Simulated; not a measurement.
# Molecular dynamics of C₃H₁₀OSSi

The input (input.yaml):

```yaml
crystal:
  periodic: [false, false, false]
  atoms:
    - { symbol: C, position_ang: [0.3972, -1.258411, 1.753708] }
    - { symbol: S, position_ang: [1.51457, -0.040346, 0.981803] }
    - { symbol: C, position_ang: [0.431501, 0.54137, -0.440051] }
    - { symbol: C, position_ang: [0.480028, -0.496256, -1.618393] }
    - { symbol: O, position_ang: [1.078548, 1.748542, -0.997981] }
    - { symbol: Si, position_ang: [-1.399467, 0.902052, 0.038302] }
    - { symbol: H, position_ang: [0.965482, -1.782628, 2.536225] }
    - { symbol: H, position_ang: [0.038589, -2.013451, 1.035851] }
    - { symbol: H, position_ang: [-0.480932, -0.794964, 2.232129] }
    - { symbol: H, position_ang: [-0.11995, -0.141852, -2.471756] }
    - { symbol: H, position_ang: [0.083737, -1.471466, -1.297011] }
    - { symbol: H, position_ang: [1.517808, -0.634878, -1.95831] }
    - { symbol: H, position_ang: [1.065939, 2.392322, -0.193659] }
    - { symbol: H, position_ang: [-2.006887, 1.643647, -1.041968] }
    - { symbol: H, position_ang: [-1.443255, 1.700571, 1.241455] }
    - { symbol: H, position_ang: [-2.145712, -0.316953, 0.244056] }
basis:
  gaussian: { orbitals: STO-3G }
hamiltonian:
  xc: b3lyp
  dispersion: d4
md:
  timestep: 0.5
  n_steps: 232
  ensemble: nvt_langevin
  temperature: 100.0
  initial_velocities: maxwell_boltzmann
  seed: 186156
  friction: 0.01
  temperature_schedule:
    - { n_steps: 57, end_temperature: 100.0 }
    - { n_steps: 174, end_temperature: 300.0 }
scf:
  lower_state_search: "off"
```

Command:

```bash
$ dft run input.yaml --threads 1 --pin off --max-ram 2048MiB --backend cpu --events-out ev --progress --plain --runs-dir out
```

It starts from a relaxed structure.

Output, in part (step lines, the closing report, with atoms numbered from 0):

```
md step     0: t =     0.00 fs  T =    93.8 K (target 100.0 K)  F+E_penalty+E_count = -23756.48378906 eV  E_kin = 0.193890 eV  (13 SCF iters)
md step     1: t =     0.50 fs  T =    88.5 K (target 100.0 K)  F+E_penalty+E_count = -23756.48005754 eV  E_kin = 0.182980 eV  (13 SCF iters)
md step     2: t =     1.00 fs  T =    88.2 K (target 100.0 K)  F+E_penalty+E_count = -23756.46996012 eV  E_kin = 0.182309 eV  (13 SCF iters)
md step     3: t =     1.50 fs  T =    81.1 K (target 100.0 K)  F+E_penalty+E_count = -23756.45642972 eV  E_kin = 0.167713 eV  (12 SCF iters)
md step     4: t =     2.00 fs  T =    78.3 K (target 100.0 K)  F+E_penalty+E_count = -23756.44348057 eV  E_kin = 0.161889 eV  (12 SCF iters)
md step     5: t =     2.50 fs  T =    73.1 K (target 100.0 K)  F+E_penalty+E_count = -23756.43351398 eV  E_kin = 0.151210 eV  (12 SCF iters)
md step     6: t =     3.00 fs  T =    73.5 K (target 100.0 K)  F+E_penalty+E_count = -23756.42716663 eV  E_kin = 0.152042 eV  (12 SCF iters)
md step     7: t =     3.50 fs  T =    71.3 K (target 100.0 K)  F+E_penalty+E_count = -23756.42416237 eV  E_kin = 0.147438 eV  (13 SCF iters)
[... lines left out ...]
Total energy: -23756.19556850 eV, -873.0240846148 hartree
Atom 0 at     0.321577    -1.032867     2.063240 Å, force     1.318374     0.628215     1.685039 eV/Å
Atom 1 at     1.512742    -0.174094     1.011670 Å, force     0.205842     0.253587    -0.617615 eV/Å
Atom 2 at     0.396911     0.497826    -0.358367 Å, force    -0.734989    -0.871720    -0.157370 eV/Å
Atom 3 at     0.457164    -0.522094    -1.598612 Å, force    -0.396945     0.246269     0.725893 eV/Å
Atom 4 at     1.025070     1.736739    -0.860115 Å, force    -0.502121     0.693939     0.929254 eV/Å
Atom 5 at    -1.518788     0.686951     0.047090 Å, force     0.607545     0.058404     0.082851 eV/Å
Atom 6 at     0.928203    -1.547973     2.847695 Å, force    -0.341517    -0.089698    -0.643468 eV/Å
Atom 7 at    -0.305198    -1.753178     1.560775 Å, force    -0.645656    -0.488067    -0.339831 eV/Å
Atom 8 at    -0.242106    -0.290273     2.643607 Å, force    -0.753917    -0.161178    -0.177275 eV/Å
Atom 9 at    -0.133628    -0.076116    -2.428156 Å, force     0.822325    -0.136693    -0.134353 eV/Å
Atom 10 at    -0.037008    -1.497571    -1.378056 Å, force     0.337657     0.504445     0.276032 eV/Å
Atom 11 at     1.525568    -0.721638    -1.809641 Å, force    -0.399095     0.170778    -0.623180 eV/Å
Atom 12 at     0.827854     2.410715    -0.066237 Å, force     0.362302    -0.812363    -0.958692 eV/Å
Atom 13 at    -2.093338     1.549849    -0.972154 Å, force     0.061511    -0.225564     0.111724 eV/Å
Atom 14 at    -1.741300     1.328461     1.339223 Å, force     0.015904    -0.269155    -0.288314 eV/Å
Atom 15 at    -2.119985    -0.644388    -0.016529 Å, force     0.042780     0.498800     0.129307 eV/Å
Dipole moment:    -0.332033    -0.034902     0.205496 e Å
```

The steps, from the saved trajectory:

```tsv
time (fs)	T (K)	potential energy less start (eV)
0	94	0.000
3.5	71	0.060
7	43	0.094
10.5	42	0.098
14	45	0.079
17.5	46	0.082
21	50	0.078
24.5	54	0.078
28	54	0.080
31.5	48	0.092
35	50	0.104
38.5	64	0.086
42	69	0.107
45.5	66	0.132
49	85	0.137
52.5	74	0.156
56	96	0.120
59.5	98	0.129
63	85	0.176
66.5	117	0.150
70	115	0.157
73.5	130	0.173
77	124	0.216
80.5	135	0.231
84	144	0.244
87.5	120	0.277
91	174	0.196
94.5	112	0.316
98	134	0.320
101.5	155	0.256
105	150	0.274
108.5	138	0.343
112	128	0.356
115.5	154	0.300
```

The run went to its last step. The schedule's set-point averaged 234 K over the second half and the system 129 K, so it lags behind the ramp. A run of 0.12 ps of so small a system gives no equilibrium averages. Limits of this set-up: minimal basis.

The same pairs are bonded in the first frame and the last. Pairs count as bonded within 1.25 times the sum of covalent radii (0.12 Å more for H–H).

Last frame:

```xyz
16
Properties=species:S:1:pos:R:3
C 0.322 -1.033 2.063
S 1.513 -0.174 1.012
C 0.397 0.498 -0.358
C 0.457 -0.522 -1.599
O 1.025 1.737 -0.860
Si -1.519 0.687 0.047
H 0.928 -1.548 2.848
H -0.305 -1.753 1.561
H -0.242 -0.290 2.644
H -0.134 -0.076 -2.428
H -0.037 -1.498 -1.378
H 1.526 -0.722 -1.810
H 0.828 2.411 -0.066
H -2.093 1.550 -0.972
H -1.741 1.329 1.339
H -2.120 -0.644 -0.017
```

The run took 12 min on 1 thread of Arm Neoverse V1, with other jobs on the host, peak memory 0.094 GiB.
